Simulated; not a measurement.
Consider the redistribution: `B[Si](C)(F)S` + `C[SiH3]` → `B[SiH](C)S` + `FC[SiH3]`.

Isolated molecules relaxed with PBE0-D4/def2-TZVP; ΔE leaves out vibrations. CCSD(T)/CBS is the MP2 limit (def2-TZVPP, def2-QZVPP) plus CCSD(T) − MP2 in def2-TZVPP, frozen cores. This one scheme is used for every species. Functionals use def2-TZVPP. B3LYP here is the variant with VWN-RPA as its local correlation; programs differ in this. Each species was taken in one conformer, which may not be the lowest. Close contacts that the SMILES don't draw, and that count in the energies: S···B 2.10 Å in `B[Si](C)(F)S`.

```csv
level,ΔE (kJ/mol),difference from CCSD(T)/CBS
r2SCAN-D4,287.0,15.1
PBE0-D4,278.7,6.8
B3LYP-D4,264.1,-7.8
ωB97M-V,274.9,3.0
B2PLYP,269.1,-2.8
r2SCAN,286.6,14.7
PBE0,277.0,5.1
B3LYP,260.4,-11.5
MP2/def2-TZVPP,288.8,16.9
SCS-MP2/def2-TZVPP,269.1,-2.8
CCSD/def2-TZVPP,260.9,-11.0
CCSD(T)/def2-TZVPP,269.6,-2.3
HF/def2-QZVPP,215.0,-56.9
SCS-MP2/def2-QZVPP,270.6,-1.3
HF/CBS(def2),215.1,-56.8
CCSD/CBS(def2),263.1,-8.8
CCSD(T)/CBS,271.9,0
```

Largest T1 diagnostic among the species: 0.012.

From PBE to PBE0 (25 % exact exchange), in def2-TZVPP and without D4, ΔE moves by −4.6 kJ/mol. The D4 term adds +3.7 kJ/mol with B3LYP and +1.7 kJ/mol with PBE0; it sums over pairs of atoms, weighted by their polarisabilities, and B3LYP, whose exchange is more repulsive, gets the larger term. In def2-TZVPP, CCSD(T) changes the Hartree–Fock value by +55.7 kJ/mol (the triples alone add +8.8 kJ/mol) and MP2 changes it by +74.8 kJ/mol.

CCSD(T)/CBS has its own doubt, a few kJ/mol and more with outer-core shells, so smaller differences from it don't rank the levels.

Wall-clock times of runs on species here (8 to 11 atoms): PBE0-D4/def2-TZVPP single point (4 runs), 0.7 to 8.5 s each; r2SCAN-D4/def2-TZVPP single point (4 runs), 1.4 to 13 s each; B97M-V/def2-TZVPP single point (3 runs), 2.5 to 23 s each; PBE0-D4/def2-TZVP relaxation (4 runs), 2.9 s to 1.8 min each; MP2/def2-QZVPP single point (3 runs), 10 to 56 s each; CCSD(T)/def2-TZVPP single point (4 runs), 3.9 s to 13 min each. They ran on 2 to 4 threads of various Arm Neoverse processors. The hosts were shared, and the program was a development build.
